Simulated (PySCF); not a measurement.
C$_{2}$H$_{7}$Al (SMILES [CH3][AlH][CH3]), singlet, geometry from GFN2-xTB (such geometries of metal compounds can be far from the true shape); DF-MP2/cc-pVDZ in PySCF.

Starting point, a job that works:

The PySCF input:
```python
from pyscf import gto, scf, mp

mol = gto.M(
    atom='''
Al    0.35260310   -0.09711732   -0.29478746
C    -0.55766178   -1.67207825    0.51167503
H    -0.15183040   -2.60671738    0.10447500
H    -1.63782478   -1.69250048    0.32465293
H    -0.44080796   -1.73112397    1.60019998
C    -0.03383636    1.83499432   -0.01716369
H     0.69137206    2.45811165   -0.55554906
H     0.01164550    2.14039833    1.03488490
H    -1.02619179    2.13517908   -0.37374132
H     1.51878583   -0.41831852   -1.26975348
''',
    basis='cc-pvdz',
    verbose=4,
)

mf = scf.RHF(mol)
mf = mf.density_fit(auxbasis='def2-universal-jkfit')
mf.kernel()

pt = mp.MP2(mf, frozen=7)
pt.kernel()
print('E(MP2) = %.10f' % pt.e_tot)
```

It converges to -322.09068 Eh.

Edit:
```diff
-pt = mp.MP2(mf, frozen=7)
+pt = mf.MP2(frozen=7)
 pt.kernel()
```

Task: Predict the outcome of the edited job.

Result: frozen was passed through mf.MP2(...) on a density-fitted mean field. The run ends without an error, but with the wrong result: -322.10246 Eh against -322.09068 Eh for the correct input (-7.39 kcal/mol). Signs: MP2 correlation energy -0.3766 Eh in place of -0.3648 Eh.

Edit:
```diff
 pt.kernel()
-print('E(MP2) = %.10f' % pt.e_tot)
+print('E(MP2) = %.10f' % pt.e_corr)
```

Task: What does the program do after this edit?

Result: pt.e_corr was printed as the total energy. The run ends without an error and prints the correlation energy, -0.36480 Eh, under the name of the total, which is -322.09068 Eh.

Edit:
```diff
-pt = mp.MP2(mf, frozen=7)
-pt.kernel()
+pt = mp.MP2(mf)
+pt.kernel(7)
 print('E(MP2) = %.10f' % pt.e_tot)
```

Task: What happens when this is run?

Result: The core count was passed to kernel() in place of the constructor. The run ends without an error, but with the wrong result: -322.10246 Eh against -322.09068 Eh for the correct input (-7.39 kcal/mol). Signs: MP2 correlation energy -0.3766 Eh in place of -0.3648 Eh.

Edit:
```diff
-pt = mp.MP2(mf, frozen=7)
+pt = mp.MP2(mf)
 pt.kernel()
+pt.frozen = 7
 print('E(MP2) = %.10f' % pt.e_tot)
```

Task: What happens when this is run?

Result: frozen was set behind kernel(). The run ends without an error, but with the wrong result: -322.10246 Eh against -322.09068 Eh for the correct input (-7.39 kcal/mol). Signs: MP2 correlation energy -0.3766 Eh in place of -0.3648 Eh.
